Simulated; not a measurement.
Results of a calculation; reference values are marked as such.
Exchange energies: the exact (Fock) value of the Kohn-Sham orbitals and density-functional approximations, in hartree. Species: Re2+ [Xe] 4f14 5d5; No [Rn] 5f14 7s2; Rb4+ [Ar] 3d10 4s2 4p3; In2+ [Kr] 4d10 5s1. Level of theory: non-relativistic Kohn-Sham, r2SCAN, spin-polarised, spherical densities, point nucleus; meta-GGA in the generalised Kohn-Sham scheme (a radial shooting solver on a logarithmic mesh with Libxc functionals). Every spin shell is full or empty, so the densities are truly spherical. Functionals are evaluated on that one density, not self-consistently.

functional      Re2+        No      Rb4+      In2+
exact       -309.776  -511.803  -96.5258  -153.422
LDA          -297.85   -494.56   -91.185   -145.87
PBE          -308.94   -510.29   -96.116   -152.73
PBEsol       -304.29   -503.65   -94.089   -149.89
revPBE       -309.23   -510.64   -96.302   -152.96
RPBE         -309.33   -510.78   -96.370   -153.04
B86b         -310.03   -511.87   -96.573   -153.39
G96          -311.44   -514.40   -96.840   -153.92
EV93         -308.51   -509.07   -96.530   -152.99
TPSS         -308.74   -509.49   -96.405   -152.98
revTPSS      -307.20   -507.43   -95.731   -152.00
MS2          -307.95   -508.49   -96.098   -152.52
Tao-Mo       -307.42   -507.74   -95.863   -152.17
TASK         -304.14   -503.43   -94.201   -149.98

Cost: 4 timed runs behind this took 0.15 to 0.3 s of wall time each, on one thread (processor not recorded).
